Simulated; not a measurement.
Relaxation path of disiloxane (intended: SMILES [SiH3]O[SiH3]) (reference geometry (rough xTB geometry)). Level of theory: PBE0/def2-TZVP, restricted as run.

```xyz
9

Si     1.5686    -0.3166     0.0728
O     -0.0070    -0.0961    -0.2272
Si    -1.5690     0.3110    -0.0888
H      2.0910    -0.9561    -1.1317
H      2.1649     0.9962     0.3109
H      1.6801    -1.1749     1.2517
H     -2.1255    -0.4312     1.0400
H     -2.1626    -0.0846    -1.3632
H     -1.6405     1.7522     0.1357
```
Charge 0, spin multiplicity 1.

Energy above the end point at the optimiser's evaluations (trial steps that it rejected included):

(evaluation, kcal/mol): (1, 2.48); (2, 0.21); (3, 0.15); (4, 0.09); (5, 0.16); (6, 0.02); (7, 0.01); (8, 0.01); (9, 0.02); (10, 0.00)

Distances along the way (Å):

```
evaluation  Si3–H9  Si3–H7  Si1–H5
----------  ------  ------  ------
1             1.46    1.46    1.46
2             1.48    1.48    1.48
4             1.49    1.49    1.49
6             1.49    1.49    1.49
8             1.49    1.49    1.49
10            1.49    1.49    1.49
```

Outcome: the intended bonds are there; minimum (Cs).
